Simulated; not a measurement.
Reaction (atomization): `FC(F)(F)C1=CC(C(F)(F)F)=[O+][Zn-]([Cl])[O]1` → 5 C• + Cl• + 6 F• + H• + 2 O• + Zn (atom)

Isolated molecules relaxed with PBE0-D4/def2-TZVP; ΔE leaves out vibrations. CCSD(T)/CBS adds triple-zeta CCSD(T) − MP2 to the extrapolated MP2 energy (def2 sets, frozen cores). This one scheme is used for every species, atoms too. Functionals use def2-TZVPP. HSE06 is defined as in plane-wave codes. No spin–orbit coupling; open shells (•) take unrestricted orbitals. Spin–orbit coupling would lower the free atoms: a little for C, Cl, F, O. Scalar relativity is left out up to krypton.

`FC(F)(F)C1=CC(C(F)(F)F)=[O+][Zn-]([Cl])[O]1`:

Cartesian coordinates in Å:
```
F 3.421 -0.191 0.381
C 2.477 -0.859 -0.275
F 2.605 -0.593 -1.573
F 2.679 -2.161 -0.097
C 1.091 -0.470 0.268
C 0.160 0.084 -0.604
C -1.112 0.459 -0.185
C -2.085 1.064 -1.213
F -3.175 0.308 -1.298
F -1.546 1.154 -2.427
F -2.445 2.284 -0.827
O -1.607 0.372 0.967
Zn -0.660 -0.345 2.505
Cl -1.193 -0.624 4.521
O 0.958 -0.710 1.494
H 0.432 0.227 -1.637
```

```tsv
level	ΔE (kcal/mol)	difference from CCSD(T)/CBS
revPBE-D4	1678.4	21.7
PBE0-D4	1681.1	24.4
r2SCANh-D4	1661.2	4.5
CAM-B3LYP-D4	1667.5	10.8
PBE-QIDH	1659.7	3.0
PBE	1739.8	83.1
HSE06	1673.5	16.8
CCSD(T)/def2-SVP	1584.2	-72.5
MP2/def2-TZVPP	1697.5	40.8
CCSD(T)/def2-TZVPP	1605.1	-51.6
CCSD(T)/CBS	1656.7	0
```

Largest T1 diagnostic among the species: 0.017.

Leaving LDA and LC-ωPBE aside and taking each functional with its dispersion term where it has one, the values, not all of them listed here, spread over 201.1 kcal/mol, from BHLYP-D4 to PBE-D4. LDA lies +300.2 kcal/mol from PBE without D4, its usual overbinding. From BLYP to BHLYP (50 % exact exchange), in def2-TZVPP and without D4, ΔE moves by −102.1 kcal/mol: exact exchange takes away binding that semilocal exchange gives to molecules.

For atomizations the MP2-based limit and the directly extrapolated one differ by several kJ/mol either way, and by 10 to 25 for some Ge, Se and Sn compounds, so smaller differences from it don't rank the levels.

Wall times of runs on species here (16 atoms): revPBE-D4/def2-TZVPP single point, 1.9 s; PBE0-D4/def2-TZVPP single point, 2 s; PBE-D4/def2-TZVPP single point, 2.2 s; CAM-B3LYP-D4/def2-TZVPP single point, 2.3 s; r2SCANh-D4/def2-TZVPP single point, 2.6 s; PBE0-D4/def2-TZVP vibrational analysis, 98 s. They ran on one NVIDIA H100 GPU, with 11 threads of AMD EPYC 7R13. The hosts were shared with other jobs. The program was a development build.
